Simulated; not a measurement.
The numbers below are computed, except where a source is named.
Species: At. Configuration: [Hg] 6p5.

Level of theory: Dirac Kohn-Sham, PBEsol, spin-unpolarised, spherical densities, finite nucleus; open shells are shared between the two j in proportion to 2j + 1; Fermi nuclear charge, rms radius 5.5391 fm (a radial shooting solver on a logarithmic mesh with Libxc functionals).

Energy parts (hartree):
total: -22913.5661
kinetic: 27010.7402
electron-nucleus: -58273.0318
Hartree: 8758.2861
exchange-correlation: -409.5606

Orbitals (lengths in bohr, moments of r in powers of bohr; r(max) is where P^2 peaks):
| orbital | occ. | eigenvalue (hartree) | <r^2> | <1/r> | <r^4> | r(max) | small-component weight |
|---|---|---|---|---|---|---|---|
| 1s1/2 | 2 | -3514.675 | 0.0003256 | 107.1 | 2.960e-07 | 0.009304 | 1.06e-01 |
| 2s1/2 | 2 | -636.6362 | 0.004858 | 26.66 | 0.00004173 | 0.05458 | 2.46e-02 |
| 2p1/2 | 2 | -612.6215 | 0.003396 | 26.63 | 0.00002436 | 0.03965 | 2.47e-02 |
| 2p3/2 | 4 | -517.1352 | 0.004572 | 20.80 | 0.00004103 | 0.04771 | 2.15e-02 |
| 3s1/2 | 2 | -155.2979 | 0.03144 | 9.763 | 0.001498 | 0.1536 | 8.34e-03 |
| 3p1/2 | 2 | -144.3347 | 0.02845 | 9.678 | 0.001288 | 0.1428 | 8.29e-03 |
| 3p3/2 | 4 | -122.8119 | 0.03471 | 8.147 | 0.001887 | 0.1590 | 7.35e-03 |
| 3d3/2 | 4 | -104.8193 | 0.02633 | 8.050 | 0.001223 | 0.1231 | 7.24e-03 |
| 3d5/2 | 6 | -100.2913 | 0.02802 | 7.718 | 0.001369 | 0.1275 | 7.00e-03 |
| 4s1/2 | 2 | -36.55029 | 0.1491 | 4.162 | 0.03202 | 0.3441 | 2.92e-03 |
| 4p1/2 | 2 | -31.72631 | 0.1504 | 4.054 | 0.03335 | 0.3409 | 2.83e-03 |
| 4p3/2 | 4 | -26.34790 | 0.1804 | 3.525 | 0.04782 | 0.3734 | 2.46e-03 |
| 4d3/2 | 4 | -18.49285 | 0.1848 | 3.334 | 0.05343 | 0.3632 | 2.26e-03 |
| 4d5/2 | 6 | -17.48965 | 0.1949 | 3.218 | 0.05933 | 0.3729 | 2.17e-03 |
| 4f5/2 | 6 | -7.24997 | 0.2045 | 2.905 | 0.07891 | 0.3253 | 1.81e-03 |
| 4f7/2 | 8 | -7.01128 | 0.2102 | 2.861 | 0.08337 | 0.3297 | 1.78e-03 |
| 5s1/2 | 2 | -6.81826 | 0.6977 | 1.771 | 0.6935 | 0.7371 | 8.37e-04 |
| 5p1/2 | 2 | -5.09078 | 0.7840 | 1.653 | 0.8970 | 0.7673 | 7.48e-04 |
| 5p3/2 | 4 | -3.99215 | 0.9541 | 1.459 | 1.335 | 0.8420 | 6.30e-04 |
| 5d3/2 | 4 | -1.53216 | 1.397 | 1.197 | 3.161 | 0.9503 | 4.42e-04 |
| 5d5/2 | 6 | -1.38806 | 1.495 | 1.153 | 3.643 | 0.9784 | 4.15e-04 |
| 6s1/2 | 2 | -0.70816 | 4.322 | 0.6647 | 28.39 | 1.716 | 1.50e-04 |
| 6p1/2 | 1.66667 | -0.32702 | 6.439 | 0.5441 | 68.13 | 1.980 | 9.99e-05 |
| 6p3/2 | 3.33333 | -0.21726 | 8.707 | 0.4637 | 128.1 | 2.259 | 7.30e-05 |

The highest occupied level is 6p3/2 at -5.912 eV. Summed over all electrons, <r^2> = 76.45 bohr^2, which gives a Langevin (diamagnetic) susceptibility term of -60.5 x 10^-6 cm^3/mol. The electron density at the nucleus is 3.499e+06 e/bohr^3. For comparison, the ionisation energy in NIST's Atomic Spectra Database is 9.318 eV (measured). In exact Kohn-Sham theory the highest level is minus the ionisation energy, but local and semilocal functionals leave it too shallow, through self-interaction and a potential that decays too fast; potentials with the right tail come closer. The density falls to 0.001 e/bohr^3 at r = 4.66 bohr.

Beside tabulated values, note that spin-unpolarised runs miss the spin-polarisation part of the exchange energy of open shells.

Cost: the calculation behind this needed 0.22 s of wall time on one thread (processor not recorded).
